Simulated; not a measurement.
Results of a calculation; reference values are marked as such.
Species: Pb I. Configuration: [Hg] 6p2.

Level of theory: Dirac Kohn-Sham, PBE, spin-unpolarised, spherical densities, point nucleus; open shells are shared between the two j in proportion to 2j + 1 (a radial shooting solver on a logarithmic mesh with Libxc functionals).

Energy parts (hartree):
total: -20928.5642
kinetic: 24371.3629
electron-nucleus: -52983.1233
Hartree: 8073.4232
exchange-correlation: -390.2270

Orbitals (lengths in bohr, moments of r in powers of bohr):
| orbital | occ. | eigenvalue (hartree) | <r^2> | <r^4> | <1/r> | <r> |
|---|---|---|---|---|---|---|
| 1s1/2 | 2 | -3233.259 | 0.0003571 | 3.532e-07 | 101.5 | 0.01604 |
| 2s1/2 | 2 | -577.7806 | 0.005362 | 0.00005064 | 25.08 | 0.06689 |
| 2p1/2 | 2 | -554.7759 | 0.003774 | 0.00002987 | 25.01 | 0.05487 |
| 2p3/2 | 4 | -474.2965 | 0.004957 | 0.00004820 | 19.96 | 0.06380 |
| 3s1/2 | 2 | -138.6754 | 0.03475 | 0.001829 | 9.194 | 0.1739 |
| 3p1/2 | 2 | -128.3128 | 0.03158 | 0.001585 | 9.100 | 0.1644 |
| 3p3/2 | 4 | -110.3559 | 0.03792 | 0.002253 | 7.780 | 0.1807 |
| 3d3/2 | 4 | -93.35995 | 0.02892 | 0.001477 | 7.680 | 0.1570 |
| 3d5/2 | 6 | -89.53980 | 0.03064 | 0.001640 | 7.386 | 0.1619 |
| 4s1/2 | 2 | -31.39296 | 0.1666 | 0.04006 | 3.904 | 0.3840 |
| 4p1/2 | 2 | -26.91054 | 0.1691 | 0.04229 | 3.792 | 0.3853 |
| 4p3/2 | 4 | -22.51519 | 0.2003 | 0.05919 | 3.336 | 0.4198 |
| 4d3/2 | 4 | -15.22474 | 0.2083 | 0.06835 | 3.139 | 0.4246 |
| 4d5/2 | 6 | -14.40464 | 0.2191 | 0.07554 | 3.036 | 0.4356 |
| 5s1/2 | 2 | -5.28000 | 0.8180 | 0.9632 | 1.620 | 0.8543 |
| 4f5/2 | 6 | -4.96840 | 0.2435 | 0.1160 | 2.696 | 0.4508 |
| 4f7/2 | 8 | -4.78353 | 0.2503 | 0.1227 | 2.656 | 0.4571 |
| 5p1/2 | 2 | -3.75231 | 0.9401 | 1.311 | 1.496 | 0.9130 |
| 5p3/2 | 4 | -2.93132 | 1.140 | 1.941 | 1.328 | 1.005 |
| 5d3/2 | 4 | -0.83211 | 1.903 | 6.312 | 1.032 | 1.278 |
| 5d5/2 | 6 | -0.73722 | 2.057 | 7.475 | 0.9912 | 1.327 |
| 6s1/2 | 2 | -0.44050 | 6.089 | 58.86 | 0.5561 | 2.314 |
| 6p1/2 | 0.666667 | -0.16834 | 10.66 | 202.1 | 0.4240 | 3.022 |
| 6p3/2 | 1.33333 | -0.11460 | 14.71 | 393.6 | 0.3593 | 3.540 |

The highest occupied level is 6p3/2 at -3.118 eV. Summed over all electrons, <r^2> = 74.63 bohr^2, which gives a Langevin (diamagnetic) susceptibility term of -59.1 x 10^-6 cm^3/mol. For comparison, the ionisation energy in NIST's Atomic Spectra Database is 7.417 eV (measured). In exact Kohn-Sham theory the highest level is minus the ionisation energy, but local and semilocal functionals leave it too shallow, through self-interaction and a potential that decays too fast; potentials with the right tail come closer. The density falls to 0.001 e/bohr^3 at r = 4.75 bohr.

Run on one thread of a shared host, so times are rough (Arm Neoverse N1): 0.27 s of CPU time, 0.27 s wall, 15 iterations on 2728 mesh points.

Beside tabulated values, note that spin-unpolarised runs miss the spin-polarisation part of the exchange energy of open shells.
